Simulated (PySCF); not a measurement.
## Dy(CH3)3: from a saddle point downhill

PySCF 2.14.0, RKS PBE, Dy lcecp-1-SVP with ECP55, C def2-SVP, H def2-SVP; non-relativistic Hamiltonian with scalar-relativistic core potentials where named; density fitting; no spin-orbit coupling. Relaxed within the symmetry of its start, the geometry (C3h) is

```xyz
13

Dy    0.0000    0.0000    0.0000
C     2.3940   -0.0182    0.0000
H     2.8232    0.5162   -0.8835
H     2.8232    0.5162    0.8835
H     2.8620   -1.0311    0.0000
C    -1.1813    2.0824    0.0000
H    -1.8587    2.1869   -0.8835
H    -1.8587    2.1869    0.8835
H    -0.5381    2.9941    0.0000
C    -1.2127   -2.0642    0.0000
H    -0.9645   -2.7031   -0.8835
H    -0.9645   -2.7031    0.8835
H    -2.3240   -1.9630    0.0000
```

and its lowest harmonic modes are -87, -19, -19, -9, 97, 97 cm⁻¹ (negative: unstable). It was moved along the lowest mode and relaxed again, within the group C3 that the move left.

(1) Where does it end, and how much lower?

(2) How do the contacts change?

(3) Is the end a minimum?

An lcecp potential fixes the number of 4f electrons, so in runs with it no electron can move into or out of that shell.

State: singlet in the valence, with the 4f electrons in the core potential.

Answers

(1) In C3, 0.197 eV lower, after 23 steps:
```xyz
13

Dy    0.0000    0.0000   -0.9014
C     2.1614   -0.0166    0.0528
H     2.9583    0.4217   -0.5952
H     2.1620    0.5804    0.9951
H     2.4940   -1.0458    0.3245
C    -1.0663    1.8801    0.0528
H    -1.8443    2.3512   -0.5952
H    -1.5837    1.5821    0.9951
H    -0.3413    2.6827    0.3245
C    -1.0951   -1.8635    0.0528
H    -1.1140   -2.7728   -0.5952
H    -0.5783   -2.1626    0.9951
H    -2.1527   -1.6369    0.3245
```

(2) 
| contact | saddle (Å) | end (Å) |
| --- | --- | --- |
| Dy1–C2 (CH3) | 2.394 | 2.363 |
| Dy1–C6 (CH3) | 2.394 | 2.363 |
| Dy1–C10 (CH3) | 2.394 | 2.363 |


(3) Yes; lowest modes 62, 62, 64, 100, 113, 113 cm⁻¹.

Time and hardware: 4 timed runs behind this (inputs of 13 atoms) took 57 s to 2.9 min of wall time each, on 2 threads of Arm Neoverse V1. The hosts were shared with other jobs, which can slow a run.
